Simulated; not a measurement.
Ideal-gas functions of `FBO[SiH3]` at 400 K and 1 bar, from a frequency run at PBE0-D4/def2-TZVP.

Molar mass 77.93 g/mol, point group Cs (symmetry number 1), electronic degeneracy 1, moments of inertia 12.834, 203.329, 210.211 u Å². Harmonic wavenumbers (cm⁻¹, unscaled): 81, 111, 145, 438, 717, 727, 848, 923, 952, 956, 970, 1105, 1231, 1450, 2235, 2255, 2257, 2623.

Use S(trans) = R[1.5 ln M + 2.5 ln T − 1.1517]; rotational temperatures θ = 24.2544 K / I; S(rot) = R[ln(√π/σ · √(T³/θAθBθC)) + 1.5]; for each mode x = 1.438777 ν̃/T, S = R[x/(eˣ − 1) − ln(1 − e⁻ˣ)] and H = RT x/(eˣ − 1); 1 cm⁻¹ = 0.0119627 kJ/mol; R = 8.31446 J/(mol·K).

Task: By hand: the entropy, in J/(mol·K).

Result: Translation 169.3. Rotation: θ = 1.8899, 0.1193, 0.1154 K, giving 107.1. Vibration, mode by mode: 18.60, 16.00, 13.82, 5.34, 2.42, 2.35, 1.66, 1.34, 1.23, 1.22, 1.17, 0.79, 0.54, 0.28, 0.02, 0.02, 0.02, 0.01, in all 66.9. Electronic 0.0. Sum 343.3 J/(mol·K).

Task: By hand: H − E and G − E in kJ/mol, counted from the electronic energy.

Result: Zero-point energy ½ × 20024 × 0.0119627 = 119.8; thermal vibration 13.5; translation, rotation and pV give 4 RT = 13.3. H − E = 146.6 kJ/mol, and G − E = 146.6 − 400 × 343.3/1000 = 9.3 kJ/mol.

Vibration gives 19 % of the entropy, 48.4 J/(mol·K) of it from the modes under 150 cm⁻¹: soft modes count most, and the harmonic formula is weakest for them. The sum counts one conformer and one mirror image; others add a mixing term.

Wall-clock times of runs on this molecule (8 atoms): PBE0-D4/def2-TZVP relaxation, 30 s; PBE0-D4/def2-TZVP vibrational analysis, 2.2 min. They ran on 2 threads of AMD EPYC 7R13. The hosts were shared with other jobs. The program was a development build.
